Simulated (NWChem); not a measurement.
```
                    SMILES    formula  geometry optimised at
-  -----------------------  ---------  ---------------------
A         [Si@H]1(F)N=COC1  C2H4FNOSi          PBE0/def2-SVP
B             F/C(Br)=C\Cl   C2HBrClF    PBE-D3(BJ)/def2-SVP
C  [O]=[W](=[O])([SH])[Cl]    WHSO2Cl          PBE0/def2-SVP
D             FC1=C(Cl)CC1    C4H4ClF    PBE-D3(BJ)/def2-SVP
```

Problem. Rank by dipole moment, lowest first, as NWChem gives it at CAM-B3LYP/def2-SVP; def2 core potentials past Kr. Flexible species stand in one conformer each, which need not be the lowest.

Solution. B (1.35 D), D (2.07 D), A (2.34 D), C (2.61 D)
